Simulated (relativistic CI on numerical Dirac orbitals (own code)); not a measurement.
Calculated at this level of theory: Dirac-Coulomb-Breit CI, orbitals from a KLI potential per configuration, model QED (radiative potential, 1s self-energy scaled to tabulated hydrogen-like ionisation energies), unscaled Slater integrals (own radial code, finite nucleus).

Configuration list (outside the closed core [Kr] 4d10): 4f¹⁴5s²5p⁶5d, 4f¹⁴5s²5p⁶5f, 4f¹⁴5s²5p⁵5d², 4f¹⁴5s²5p⁶5g, 4f¹⁴5s²5p⁶6s, 4f¹⁴5s5p⁶5d², 4f¹⁴5s²5p⁵5d5f, 4f¹⁴5s²5p⁶6p, 4f¹⁴5s²5p⁵5d5g, 4f¹⁴5s5p⁶5d5f, 4f¹⁴5s²5p⁶6d, 4f¹⁴5s²5p⁵5d6s, 4f¹⁴5s5p⁶5d5g, 4f¹⁴5s²5p⁶6f, 4f¹⁴5s²5p⁶7s, 4f¹⁴5s²5p⁵5d6p, 4f¹⁴5s²5p⁶7p, 4f¹⁴5s²5p⁶6g, 4f¹³5s²5p⁶5d², 4f¹⁴5p⁶5d³, 4f¹⁴5p⁵5d⁴, 4f¹⁴5p⁵5d³5f, 4f¹⁴5p⁶5d5f², 4f¹⁴5p⁶5f³, 4f¹⁴5p⁵5d²5f², 4f¹⁴5p⁶5f²5g, 4f¹⁴5p⁶5f²6s, 4f¹⁴5p⁵5d5f³, 4f¹⁴5s5p⁶5f², 4f¹⁴5s5p⁵5f³. Double excitations out of closed p, d and f shells are left out; levels of such configurations are missing from the list, as are those of other unlisted configurations, and high levels can miss mixing partners. These lack a partner that the ground configuration has and come out too high: 4f¹⁴5s²5p⁵5d5g, 4f¹⁴5s²5p⁵5d6s, 4f¹⁴5s²5p⁵5d6p, 4f¹³5s²5p⁶5d², 4f¹⁴5s²5p⁶6p.

At this charge energies of transitions that change n are usually good to better than 1 %, and those within a shell (Δn = 0) to a few per cent.

Outline of the computed level scheme of Es XXXI. Lowest level of each configuration: 4f¹⁴5s²5p⁶5d ²D3/2 at 0.000 eV; 4f¹⁴5s²5p⁵5d² ⁴D°3/2 at 120.414 eV; 4f¹⁴5s²5p⁶5f ²F°5/2 at 184.284 eV; 4f¹⁴5s²5p⁶6s ²S1/2 at 204.243 eV; 4f¹⁴5s²5p⁶6p ²P°1/2 at 242.758 eV.

Some strong electric-dipole decays among the lowest 45 levels: 4f¹⁴5s²5p⁵5d² ²D°3/2 → 4f¹⁴5s²5p⁶5d ²D3/2 (4.1e+12 s⁻¹); 4f¹⁴5s²5p⁵5d² ²P°1/2 → 4f¹⁴5s²5p⁶5d ²D3/2 (3.7e+12 s⁻¹); 4f¹⁴5s²5p⁵5d² ²D°5/2 → 4f¹⁴5s²5p⁶5d ²D5/2 (3.6e+12 s⁻¹); 4f¹⁴5s²5p⁵5d² ²F°7/2 → 4f¹⁴5s²5p⁶5d ²D5/2 (3.0e+12 s⁻¹); 4f¹⁴5s²5p⁶5f ²F°5/2 → 4f¹⁴5s²5p⁶5d ²D3/2 (1.5e+12 s⁻¹); 4f¹⁴5s²5p⁶5f ²F°7/2 → 4f¹⁴5s²5p⁶5d ²D5/2 (1.2e+12 s⁻¹); 4f¹⁴5s²5p⁵5d² ⁴G°5/2 → 4f¹⁴5s²5p⁶5d ²D3/2 (1.2e+12 s⁻¹); 4f¹⁴5s²5p⁵5d² ²D°5/2 → 4f¹⁴5s²5p⁶5d ²D5/2 (1.0e+12 s⁻¹).

LS names give the leading component of a level, which can be under half, so a name can repeat, a term be missing and a line seem to break the LS rules.

The calculation behind this took 18 s of wall time on one thread of Intel Xeon Platinum 8488C (Sapphire Rapids). The host was shared, so the time is rough.
